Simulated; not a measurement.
Starting geometry of a relaxation: S(SiH3)2, start shape: linear.

```xyz
9

S      0.0000     0.0000     0.0000
Si     0.0000     0.0000     2.1569
H     -1.3951     0.0000     2.6509
H      0.6976    -1.2082     2.6509
H      0.6976     1.2082     2.6509
Si     0.0000     0.0000    -2.1569
H      1.3951     0.0000    -2.6509
H     -0.6976    -1.2082    -2.6509
H     -0.6976     1.2082    -2.6509
```
Charge 0, spin multiplicity 1.

### Question
Where does a relaxation with PBE0/def2-TZVP, restricted take it?

### Answer
After 4 energy evaluations the energy has fallen by 1.47 kcal/mol and the intended bonds are there, in a shape that is linear. The end point (D3d): saddle of order 3, 199i, 199i, 41i cm⁻¹. The lowest imaginary mode moves mainly S1, H4, H8, H5, H9. The symmetry of the start probably held the run here.
Pushed off the saddle, the structure relaxes by a further 26.2 kcal/mol and now the bonds are those of the previous point, in a shape that is bent, 99° (now against before: sorted bond angles differing by up to 81°). The end point (C2v): minimum.

Final distances S1–Si2 2.138 Å, S1–Si6 2.138 Å; angles at S1 99°.

Bonds are judged by distance (1.2 times the sum of covalent radii, 1.32 for bridging hydrogen, 1.5 where pieces are held stiffly; atoms across a flat four-ring of two O, N, S or halogen bridges, and doubly bridged s-block atoms, are not joined).
